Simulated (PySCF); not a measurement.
Isomers of C4H3BrS, mass 161.914 u with the commonest isotopes. Theory: PBE0-D3(BJ)/def2-SVP geometry optimisation, gas phase in PySCF. One conformer each, none proved a minimum here; rigid rotors.

**Question.** Order these by rotational constant A, largest first.
A. 2-bromothiophene, `BrC1=CC=CS1`
B. 3-bromothiophene, `Brc1ccsc1`
C. `[S:1]=[C:2]=[CH:3]/[CH:4]=[CH:5]/[Br:6]` with C2–C3–C4–C5 180°

**Answer.** C (15795 MHz), B (7102 MHz), A (5391 MHz).

**Question.** Order these by rotational constant C, smallest first.
A. `BrC1=CC=CS1` (2-bromothiophene)
B. 3-bromothiophene, `Brc1ccsc1`
C. `[S:1]=[C:2]=[CH:3]/[CH:4]=[CH:5]/[Br:6]` with C2–C3–C4–C5 180°

**Answer.** C (415.6 MHz), B (824.4 MHz), A (940.8 MHz).

**Question.** Order these by rotational constant B, smallest first.
A. `[S:1]=[C:2]=[CH:3]/[CH:4]=[CH:5]/[Br:6]` with C2–C3–C4–C5 180°
B. `Brc1ccsc1` (3-bromothiophene)
C. `Brc1cccs1` (2-bromothiophene)

**Answer.** A (426.8 MHz), B (932.7 MHz), C (1140 MHz).

```tsv
SMILES	point group	Ia (u·Å²)	Ib (u·Å²)	Ic (u·Å²)	κ	μa (D)	μb (D)	μc (D)
Brc1ccsc1	Cs	71.16	541.87	613.03	-0.97	1.14	0.37	0.00
S=C=C/C=C/Br	Cs	32.00	1184.10	1216.09	-1.00	0.89	0.85	0.00
Brc1cccs1	Cs	93.75	443.44	537.19	-0.91	1.29	0.56	0.00
```

Cost: 3 timed runs behind this (PBE0-D3(BJ)/def2-SVP geometry optimisation; inputs of 9 atoms) needed 45 to 57 s of wall time each, on one thread of Arm Neoverse V1 or Intel Xeon Platinum 8488C (where recorded). Some hosts were shared, so the times are rough.
